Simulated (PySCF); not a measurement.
Geometry (Å), X unknown:
| atom | x | y | z |
| --- | --- | --- | --- |
| X1 | -2.75 | 2.37 | 0.14 |
| C2 | -1.12 | 1.04 | 0.04 |
| C3 | -1.34 | -0.33 | -0.01 |
| C4 | -0.22 | -1.16 | -0.08 |
| N5 | 1.03 | -0.72 | -0.10 |
| C6 | 1.22 | 0.59 | -0.05 |
| C7 | 0.18 | 1.53 | 0.02 |
| H8 | -2.35 | -0.75 | 0.00 |
| H9 | -0.36 | -2.25 | -0.12 |
| H10 | 2.26 | 0.94 | -0.07 |
| H11 | 0.40 | 2.60 | 0.05 |

Total charge 0, multiplicity 1, PBE0-D3(BJ)/def2-SVP geometry.

GIAO shieldings of the other atoms, PBE0, dyall-v2z on X and pcJ-1 elsewhere, two-component X2C with screened spin–orbit coupling, gas phase (PySCF).

| atoms | spin-free (ppm) | with spin–orbit (ppm) |
| --- | --- | --- |
| N5 | -92.5 | -90.1 |
| C2 | 30.5 | 73.7 |
| C3/C7 | 45.2 | 44.4 |
| C4/C6 | 27.7 | 28.8 |
| H8/H11 | 23.86 | 23.60 |
| H9/H10 | 22.78 | 22.94 |

The difference holds spin–orbit coupling.

Q: What is X, and roughly what is its own shielding with spin–orbit coupling?

A: X is iodine (I); σ = 4653 ppm at X1. The compound is `Ic1ccncc1`, C5H4IN.

Of two timed runs behind this (PBE0/pcJ-1 I:dyall-v2z NMR shielding; inputs of 11 atoms), the shorter needed 1.8 min of wall time and the longer 5.2 min, on one thread of Arm Neoverse V1 or Arm Neoverse V2. The hosts were shared, so the times are rough.
